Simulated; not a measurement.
Input (PBE/def2-TZVPD):

Input:
```yaml
crystal:
  periodic: [false, false, false]
  atoms:
    - {symbol: Ge, position_ang: [-0.00000000, -0.00000000, -0.76210370]}
    - {symbol: Cl, position_ang: [0.00000000, 0.00000000, 1.43454814]}
basis:
  gaussian:
    orbitals: def2-TZVPD
hamiltonian:
  xc: {name: PBE}
total_charge: -1
magnetization: {spin_polarized: true, initial_magnetization: 2}
```

Output:

```
Functional definition: PBE
integrals: 0.03 GiB planned
653 factors; their error is unknown
mean field: 0.28 GiB planned
mean field evaluation 1: about -69021.4924 eV, gradient 3.6e1 eV
mean field evaluation 2: about -69008.1030 eV, gradient 6.1e1 eV
mean field evaluation 4: about -69028.7094 eV, gradient 4.9e0 eV
mean field evaluation 8: about -69028.7781 eV, gradient 7.4e-2 eV
mean field evaluation 16: about -69025.9659 eV, gradient 7.9e0 eV
mean field -69028.77808559 eV, -2536.7608052591 hartree, gradient 3.3e-5 eV, S^2 2.003313; 3 other end points of the search recorded, 0 dependent functions left out
reference -69028.77811930 eV, -2536.7608064978 hartree; 26, 24 occupied and 74, 76 virtual orbitals, 653 factors
Total energy: -69028.77811930 eV, -2536.7608064978 hartree
```

This state (charge -1, triplet) is run at the relaxed geometry of the species with charge 0 and multiplicity 2.
